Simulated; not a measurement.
An input meant for trans-[Co(NCS)2(acac)2]- (C₁₂H₁₄CoN₂O₄S₂⁻) (charge -1, singlet; atoms displaced at random, 0.03 Å in each coordinate).

```yaml
crystal:
  periodic: [false, false, false]
  atoms:
    - {symbol: Co, position_ang: [0.029465, 0.060644, 0.003357]}
    - {symbol: N, position_ang: [-0.040174, 0.032941, 1.900792]}
    - {symbol: C, position_ang: [-0.033200, -0.020104, 3.059531]}
    - {symbol: S, position_ang: [-0.086937, -0.086367, 4.734609]}
    - {symbol: N, position_ang: [-0.074128, -0.031861, -1.893600]}
    - {symbol: C, position_ang: [-0.032307, -0.016964, -3.074289]}
    - {symbol: S, position_ang: [0.001274, 0.001501, -4.734519]}
    - {symbol: O, position_ang: [1.883053, -0.076207, 0.020116]}
    - {symbol: C, position_ang: [2.670642, 0.872854, -0.053431]}
    - {symbol: C, position_ang: [4.173795, 0.515420, -0.007059]}
    - {symbol: C, position_ang: [2.338048, 2.138363, -0.021184]}
    - {symbol: C, position_ang: [0.921082, 2.655761, -0.111886]}
    - {symbol: C, position_ang: [0.609313, 4.132293, -0.046238]}
    - {symbol: O, position_ang: [-0.050995, 1.959520, -0.036946]}
    - {symbol: H, position_ang: [4.861086, 1.376307, 0.016280]}
    - {symbol: H, position_ang: [4.382642, -0.121193, 0.844707]}
    - {symbol: H, position_ang: [4.373121, -0.127317, -0.869456]}
    - {symbol: H, position_ang: [3.085918, 3.013066, -0.006360]}
    - {symbol: H, position_ang: [1.532766, 4.790809, -0.011018]}
    - {symbol: H, position_ang: [0.029244, 4.379312, 0.883278]}
    - {symbol: H, position_ang: [0.055817, 4.402622, -0.943649]}
    - {symbol: O, position_ang: [-1.874784, 0.141165, 0.020630]}
    - {symbol: C, position_ang: [-2.691582, -0.830577, 0.045818]}
    - {symbol: C, position_ang: [-1.976597, -2.208315, 0.296012]}
    - {symbol: C, position_ang: [-2.276597, -2.258315, -0.003988]}
    - {symbol: C, position_ang: [-0.971892, -2.664320, -0.021778]}
    - {symbol: C, position_ang: [-0.633579, -4.160361, 0.038570]}
    - {symbol: O, position_ang: [0.084730, -1.895671, 0.047073]}
    - {symbol: H, position_ang: [-4.815041, -1.404363, -0.039190]}
    - {symbol: H, position_ang: [-4.380255, 0.132946, 0.855988]}
    - {symbol: H, position_ang: [-4.361931, 0.124682, -0.906392]}
    - {symbol: H, position_ang: [-3.070761, -3.030019, 0.021047]}
    - {symbol: H, position_ang: [-1.510530, -4.802689, 0.018613]}
    - {symbol: H, position_ang: [-0.014076, -4.337287, 0.865691]}
    - {symbol: H, position_ang: [-0.065321, -4.375637, -0.906442]}
basis:
  gaussian: {orbitals: cc-pVTZ-DK, fitting: {mean_field: def2-universal-jkfit}}
total_charge: -1
hamiltonian: {xc: {name: PBE0}, dispersion: d4}
scf: {lower_state_search: off}
```

```sh
$ dft run in.yaml --threads 2 --pin off --events-out ev --progress --plain --max-ram 22528MiB --backend cuda --devices 0, --max-vram 18GiB
```

It prints (some lines left out):

```
Functional definition: PBE0
2134 factors; integrals over basis functions are off by at most 1.3e0 eV
mean field evaluation 1: about -83172.0670 eV, gradient 2.1e2 eV
mean field evaluation 2: about -82733.1206 eV, gradient 5.2e2 eV
mean field evaluation 4: about -83031.8917 eV, gradient 3.5e2 eV
mean field evaluation 8: about -83248.1583 eV, gradient 2.3e0 eV
mean field evaluation 16: about -83248.2239 eV, gradient 1.2e-1 eV
mean field -83248.22392225 eV, -3059.3158014697 hartree, gradient 1.6e-6 eV, S^2 0.000000; 0 other end points of the search recorded, 0 dependent functions left out
reference -83248.22398351 eV, -3059.3158037210 hartree; 96, 96 occupied and 776, 776 virtual orbitals, 2134 factors
Total energy: -83249.46877468 eV, -3059.3615489528 hartree
Relativity: scalar
Checks for a lower state left out: stability, starts, cluster_reference, orbital_swaps, neighbouring_geometries, increment
```

Problem. What is wrong with this run?

Solution. One atom was put on top of another. The calculation finished and met its thresholds. The result belongs to that input, not to the species as meant. The highest occupied level of an anion often lies above zero with these methods, and sets without diffuse functions describe the outer electron poorly. The restricted singlet is unstable towards broken spin symmetry in Hartree–Fock (as tested in another run); at RKS PBE0-D4/cc-pVTZ-DK this wasn't settled.

Run time: the calculation behind this (35 atoms in its input) took 14 s (wall time) on one NVIDIA H100 GPU, with 2 threads of AMD EPYC 7R13. The host and GPU were shared, so the time is rough. The program was a development build.
